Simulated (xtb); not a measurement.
xtb input (GFN2-xTB):

```bash
xtb mol.xyz --gfn 2 --sp --chrg -1 --uhf 3
```
mol.xyz:
```
1

Os     0.00000000     0.00000000     0.00000000
```

From its output:

```
[ERROR] Program stopped due to fatal error
-3- Single point calculation terminated
-2- xtb_calculator_singlepoint: Electronic structure method terminated
-1- scf: Self consistent charge iterator did not converge
########################################################################
```

The run did not converge; its last values are not results.
